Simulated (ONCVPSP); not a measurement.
# Building the ONCV potential for tellurium (Te) (BLYP, scalar-relativistic).

The input file (ONCVPSP 4.0.1):

```
# ATOM AND REFERENCE CONFIGURATION
# atsym  z   nc   nv     iexc    psfile
  Te 52.00    8    3  -106131      upf
#
#   n    l    f
    1    0    2.00
    2    0    2.00
    2    1    6.00
    3    0    2.00
    3    1    6.00
    3    2   10.00
    4    0    2.00
    4    1    6.00
    4    2   10.00
    5    0    2.00
    5    1    2.00
#
# PSEUDOPOTENTIAL AND OPTIMIZATION
# lmax
    3
#
#   l,   rc,      ep,       ncon, nbas, qcut
    0    1.40    0.00    5    9    4.70
    1    2.15    0.00    4    8    3.40
    2    1.25    0.00    5   10   14.90
    3    2.30    0.28    3    8    5.20
#
# LOCAL POTENTIAL
# lloc, lpopt,  rc(5),   dvloc0
    4    1    1.25    4.00
#
# VANDERBILT-KLEINMAN-BYLANDER PROJECTORs
# l, nproj, debl
    0    2    2.60
    1    2    3.60
    2    2    3.80
    3    2    1.00
#
# MODEL CORE CHARGE
# icmod, fcfact, rcfact
    3    5.00    1.75
#
# LOG DERIVATIVE ANALYSIS
# epsh1, epsh2, depsh
   -4.00    5.00    0.02
#
# OUTPUT GRID
# rlmax, drl
    6.00    0.01
#
# TEST CONFIGURATIONS
# ncnf
    4
# nvcnf
#   n    l    f
    3
    4    2   10.00
    5    0    2.00
    5    1    4.00
#
    3
    4    2   10.00
    5    0    2.00
    5    1    3.00
#
    3
    4    2   10.00
    5    0    2.00
    5    1    1.00
#
    3
    4    2   10.00
    5    0    1.00
    5    1    5.00
#
```

Command:

```bash
oncvpsp.x < Te.dat > Te.out
```

The program printed (shortened: citation, most of the input echo, consistency checks and plot data are left out):

```
ONCVPSP  (Optimized Norm-Conservinng Vanderbilt PSeudopotential)
scalar-relativistic version 4.0.1

#   n    l    f        energy (Ha)
    1    0    2.00    -1.1632501E+03
    2    0    2.00    -1.7898902E+02
    2    1    6.00    -1.6076123E+02
    3    0    2.00    -3.6179258E+01
    3    1    6.00    -3.0255508E+01
    3    2   10.00    -2.1295817E+01
    4    0    2.00    -6.7435916E+00
    4    1    6.00    -4.9068176E+00
    4    2   10.00    -2.2320965E+00
    5    0    2.00    -1.1994245E+00
    5    1    2.00    -8.1660074E-01

Reference configufation results
  iterations    27
  all-electron total energy (Ha)   -6.79413035D+03

Begin loop to  construct optimized pseudo wave functions
and semi-local pseudopoentials for all angular momenta

   Wellstate for l =  0  n =  7
     eigenvalue =   1.4006
     asymptotic potential =   1.9006
     half-point radius =  3.3587

Calculating optimized projector #   1

 for l=   0

    Fraction of norm inside rc  0.167251
    Optimizing pswf for qcut=   4.71 a_B^-1,  ecut=  11.09 Ha

optimize: ERROR ps0norm > uunorm, code will stop
```

The run stopped because the continuity conditions at rc already need more norm inside rc than the all-electron wave has, so norm conservation cannot be met.

The run took about 0.26 s on one core of a shared server CPU.
